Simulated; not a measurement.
Task: Charge is removed step by step from the 2s1/2 level of F, starting from [He] 2s2 2p5. Calculated with a radial shooting solver on a logarithmic mesh with Libxc functionals: Dirac Kohn-Sham, PBE, spin-unpolarised, spherical densities, finite nucleus; open shells fill j = l - 1/2 first; Fermi nuclear charge, rms radius 2.8976 fm. At the starting occupation the eigenvalue is -29.895 eV. Estimate the energy to remove one whole electron from this level, the eigenvalue at the end, and how far E(n) bends from a straight line.

Result: Delta-SCF 38.489 eV; final eigenvalue -47.553 eV; the deviation from the straight line is -2.210 eV at 0.5 electron removed, the largest on the grid computed. Slater's transition state (half an electron removed) gives 38.372 eV. Integrating minus the eigenvalue over the occupation (Janak's theorem) gives 38.489 eV. The mean slope of the eigenvalue, de/dn, is 17.7 eV per electron.

Run times: 5 timed runs behind this needed 0.05 s of wall time each, on one thread (processor not recorded).
